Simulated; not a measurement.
Values are calculated unless marked as measured or tabulated.
The barium ion Ba4+, 52 electrons, occupied as [Kr] 4d10 5s1 5p4 5d1 (not the ground configuration). Code: a radial shooting solver on a logarithmic mesh with Libxc functionals. Model: scalar-relativistic Kohn-Sham, SCAN, spin-polarised, spherical densities, finite nucleus; open shells are filled with parallel spins first (spin-orbit coupling, left out, can overturn this in heavy ions); meta-GGA in the generalised Kohn-Sham scheme; Fermi nuclear charge, rms radius 4.8378 fm.

Unscreened Slater integrals over Kohn-Sham orbitals (cm^-1). They are taken over the spin-up orbitals.

integral,value
"F0(5d,5d)",89187
"F2(5d,5d)",47867
"F4(5d,5d)",32508
"F0(5d,5p)",98361
"F2(5d,5p)",50460
"G1(5d,5p)",59997
"G3(5d,5p)",37876
"F0(5d,5s)",101730
"G2(5d,5s)",40444
"F0(5d,4d)",113910
"F2(5d,4d)",27256
"F4(5d,4d)",12402
"G0(5d,4d)",6747.6
"G2(5d,4d)",8187.4
"G4(5d,4d)",6768.6
"F0(5p,5p)",112510
"F2(5p,5p)",61577
"F0(5p,5s)",118310
"G1(5p,5s)",80595
"F0(5p,4d)",138700
"F2(5p,4d)",41989
"G1(5p,4d)",12629
"G3(5p,4d)",12236
"F0(5s,5s)",125510
"F0(5s,4d)",152080
"G2(5s,4d)",17992
"F0(4d,4d)",247880
"F2(4d,4d)",126240
"F4(4d,4d)",84308

Derived for the open shells (J is the average intra-shell exchange parameter used in DFT+U). 5p: J = F2/5 = 12320 cm^-1. 5d: Racah B = F2/49 - 5 F4/441 = 608.3 cm^-1, C = 35 F4/441 = 2580 cm^-1, C/B = 4.24, F4/F2 = 0.679, J = (F2 + F4)/14 = 5741 cm^-1.

Cost: the calculation behind this needed 0.27 s (wall time) on one thread of Arm Neoverse V2. The host was shared with other jobs, which can slow a run.
